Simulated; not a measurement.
The dubnium ion Db+, configuration [Rn] 5f14 6d2 7s2.

Calculated with a radial shooting solver on a logarithmic mesh with Libxc functionals: Dirac Kohn-Sham, exchange-only PBE, spin-unpolarised, spherical densities, finite nucleus; open shells fill j = l - 1/2 first; Fermi nuclear charge, rms radius 5.96 fm (estimated from 0.836 A^(1/3) + 0.57 fm).

Energy parts (hartree):
total: -39712.2616
kinetic: 53122.3541
electron-nucleus: -106666.4841
Hartree: 14442.0008
exchange: -610.1324

Orbitals (lengths in bohr, moments of r in powers of bohr; r(max) is where P^2 peaks; r(90%) holds 90 % of the orbital's charge):
orbital  occ.  eigenvalue (hartree)    r(max)  r(90%)
1s1/2       2             -5919.719  0.006218  0.0208
2s1/2       2             -1166.544   0.03911  0.0729
2p1/2       2             -1132.723   0.02654  0.0621
2p3/2       4             -854.4699   0.03734  0.0783
3s1/2       2             -306.6491    0.1116   0.177
3p1/2       2             -290.5362    0.1021   0.169
3p3/2       4             -224.2627    0.1232   0.199
3d3/2       4             -198.9970   0.09369   0.177
3d5/2       6             -186.7983   0.09903   0.185
4s1/2       2             -84.22635    0.2470   0.368
4p1/2       2             -76.54854    0.2417   0.367
4p3/2       4             -58.16923    0.2809   0.424
4d3/2       4             -46.13144    0.2671   0.423
4d5/2       6             -42.97451    0.2777   0.438
4f5/2       6             -27.11950    0.2295   0.425
4f7/2       8             -26.21793    0.2340   0.433
5s1/2       2             -20.36069    0.4976   0.727
5p1/2       2             -17.07433    0.5050   0.750
5p3/2       4             -12.10428    0.5815   0.869
5d3/2       4              -7.30736    0.6089   0.956
5d5/2       6              -6.58335    0.6319   0.996
6s1/2       2              -3.31371     1.025    1.58
6p1/2       2              -2.27000     1.096    1.75
6p3/2       4              -1.43754     1.310    2.15
5f5/2       6              -1.17197    0.7160    1.38
5f7/2       8              -1.04960    0.7312    1.43
7s1/2       2              -0.45496     2.568    4.31
6d3/2       2              -0.37604     1.739    3.49
6d5/2       0              -0.32894     1.860    3.80

The highest occupied level is 6d3/2 at -10.233 eV. The electron density at the nucleus is 1.878e+07 e/bohr^3. For comparison, the ionisation energy in NIST's Atomic Spectra Database is 14 eV (theoretical). In exact Kohn-Sham theory the highest level is minus the ionisation energy, but local and semilocal functionals leave it too shallow, through self-interaction and a potential that decays too fast; potentials with the right tail come closer.

Beside tabulated values, note that spin-unpolarised runs miss the spin-polarisation part of the exchange energy of open shells.

The calculation behind this needed 0.19 s of wall time on one thread (processor not recorded).
